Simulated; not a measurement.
A set of 12 reactions (ligand exchange), with CCSD(T)/CBS values in kJ/mol:

```
                                                                        reaction      ΔE
             `[F][GeH2][Br]` + `[CH3][Zn][TeH]` → `[CH3][Zn][Te][GeH2][F]` + HBr    -7.6
     `[SiH3]C1BO1` + `O[Si](O)(F)O[SiH3]` → `O[Si](F)(O[SiH3])O[SiH3]` + `B1CO1`  -108.1
                                        `CNC[SeH]` + H₂Se → `[SeH][SeH]` + `CNC`   -41.5
                         `S[SiH2][GeH3]` + `CC#CS` → `CC#C[S][GeH3]` + `[SiH3]S`   -31.1
                                     `CC[BH][SnH3]` + NH₃ → `N[BH][SnH3]` + `CC`  -146.3
                                       `S[SiH2][GeH3]` + H₂S → `S[SiH2]S` + GeH₄   -41.8
              `[NH2][Zr]([F])([Cl])[Cl]` + HCl → `[F][Zr]([Cl])([Cl])[Cl]` + NH₃   -87.1
                      `C[O][SnH]([F])[Cl]` + CH₃SH → `C[O][SnH]([Cl])[S]C` + H–F   -11.5
                      `[AlH2][CH2][GeH3]` + CH₃SH → `C[S][AlH2]` + `[CH3][GeH3]`  -107.0
               `[OH][Al]([F])[O][SiH3]` + CH₃OH → `C[O][Al]([F])[O][SiH3]` + H₂O     1.9
`B[SiH](N)P` + `[SiH3][SiH2]N[SiH2]Cl` → `BN([SiH2][SiH3])[SiH2]Cl` + `N[SiH2]P`  -132.7
       `[SiH3]B1B[SiH2]1` + `[SiH3]C1=CN1` → `[SiH3]C1=CN1[SiH3]` + `B1B[SiH2]1`    -4.0
```

Computed with an electronic-structure code on PBE0-D4/def2-TZVP structures; ΔE is electronic, products minus reactants. CCSD(T)/CBS adds triple-zeta CCSD(T) − MP2 to the extrapolated MP2 energy (def2 sets, frozen cores). This one scheme is used for every species. DFT in def2-TZVPP. B3LYP here is the variant with VWN-RPA as its local correlation; programs differ in this. def2 core potentials past Kr. For Br, Ge, Se, Sn, Te, Zr outer-core shells are correlated without core-valence functions, which leaves a few kJ/mol of doubt a bond. Scalar relativity is left out up to krypton. One conformer a species, not always the lowest.

Give the mean, mean absolute and largest difference (level minus CCSD(T)/CBS, kJ/mol) for: PBE-D4, B3LYP-D4, B2PLYP, PBE, r2SCAN, B3LYP, HF/def2-TZVPP, SCS-MP2/def2-TZVPP, CCSD/def2-TZVPP, CCSD(T)/def2-TZVPP, HF/def2-QZVPP, MP2/def2-QZVPP, SCS-MP2/def2-QZVPP, HF/CBS(def2). (Estimate.)

The calculation gave: 
```json
{"level": "PBE-D4", "mean": "4.8", "mean absolute": "7.2", "largest": "31.2"}
{"level": "B3LYP-D4", "mean": "-1.3", "mean absolute": "3.7", "largest": "-8.6"}
{"level": "B2PLYP", "mean": "-0.6", "mean absolute": "5.1", "largest": "14.6"}
{"level": "PBE", "mean": "6.2", "mean absolute": "9.4", "largest": "31.9"}
{"level": "r2SCAN", "mean": "2.1", "mean absolute": "5.9", "largest": "19.1"}
{"level": "B3LYP", "mean": "0.9", "mean absolute": "6.0", "largest": "22.2"}
{"level": "HF/def2-TZVPP", "mean": "-5.3", "mean absolute": "14.5", "largest": "-48.4"}
{"level": "SCS-MP2/def2-TZVPP", "mean": "-1.9", "mean absolute": "5.2", "largest": "-14.6"}
{"level": "CCSD/def2-TZVPP", "mean": "1.1", "mean absolute": "4.1", "largest": "-10.1"}
{"level": "CCSD(T)/def2-TZVPP", "mean": "1.2", "mean absolute": "2.5", "largest": "4.7"}
{"level": "HF/def2-QZVPP", "mean": "-5.6", "mean absolute": "15.3", "largest": "-48.8"}
{"level": "MP2/def2-QZVPP", "mean": "-2.8", "mean absolute": "3.3", "largest": "-8.5"}
{"level": "SCS-MP2/def2-QZVPP", "mean": "-2.7", "mean absolute": "4.5", "largest": "-13.4"}
{"level": "HF/CBS(def2)", "mean": "-5.6", "mean absolute": "15.4", "largest": "-48.9"}
```

The largest T1 diagnostic in the set is 0.016, for `B1CO1` (customary mark 0.02).

CCSD(T)/CBS is a level of theory with its own doubt, and the functionals carry their triple-zeta basis error, so these figures describe this set and don't rank the functionals.

Wall-clock times of runs on species here (2 to 15 atoms): PBE-D4/def2-TZVPP single point (45 runs), 0.2 to 6.5 s each on 2 to 4 threads, plus one NVIDIA H100 GPU for 5 of the runs; PBE0-D4/def2-TZVPP single point (45 runs), 0.15 to 8.5 s each on 2 to 4 threads, plus one NVIDIA H100 GPU for 5 of the runs; CCSD(T)/def2-QZVPP single point (11 runs), 0.75 s to 4.8 min each on 2 to 4 threads; MP2/def2-QZVPP single point (32 runs), 3.4 to 52 s each on 2 to 4 threads, plus one NVIDIA H100 GPU for 4 of the runs; CCSD(T)/def2-TZVPP single point (43 runs), 0.25 s to 9.5 min each on 2 to 4 threads, plus one NVIDIA H100 GPU for 5 of the runs; PBE0-D4/def2-TZVP vibrational analysis (37 runs), 0.8 s to 6.3 min each on 2 to 4 threads, plus one NVIDIA H100 GPU for one of the runs. They ran on various AMD EPYC, Arm Neoverse and Intel Xeon processors (where recorded). Some hosts and some GPUs were shared with other jobs. The program was a development build.
